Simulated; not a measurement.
## MP2, SCS-MP2 and SOS-MP2 from spin components

System: CH₃S, charge -1, singlet, geometry from GFN2-xTB (a gas-phase anion, here in a basis without diffuse functions). Level: MP2/6-31G**. Sums are taken with unrounded values, so a last digit can differ.

The program was given this input:
Input:
```yaml
crystal:
  periodic: [false, false, false]
  atoms:
    - {symbol: C, position_ang: [-0.03158867, 1.10849493, 0.00618882]}
    - {symbol: S, position_ang: [0.01982142, -0.69556393, -0.00388339]}
    - {symbol: H, position_ang: [-1.06837494, 1.46368151, -0.03291479]}
    - {symbol: H, position_ang: [0.43481506, 1.50121040, 0.91770101]}
    - {symbol: H, position_ang: [0.50594923, 1.51316136, -0.85978488]}
basis:
  gaussian:
    orbitals: 6-31G__.json
total_charge: -1
magnetization: {spin_polarized: false}
correlation: {method: mp2}
```
The basis file holds 6-31G** in the JSON format of the Basis Set Exchange.

It gave an SCF energy of -437.118819 Eh, a same-spin correlation energy of -0.061490 Eh and an opposite-spin one of -0.210062 Eh.

Work out the MP2, SCS-MP2 (6/5 and 1/3) and SOS-MP2 (1.3 and 0) correlation and total energies.

MP2: -0.210062 + (-0.061490) = -0.271553 Eh, total -437.390371 Eh, as the program printed. SCS-MP2: 1.2 × (-0.210062) + (-0.061490)/3 = -0.272572 Eh, total -437.391390 Eh. SOS-MP2: 1.3 × (-0.210062) = -0.273081 Eh, total -437.391900 Eh. Opposite spins carry 77 % of the MP2 correlation; same-spin pairs are already kept apart by exchange.
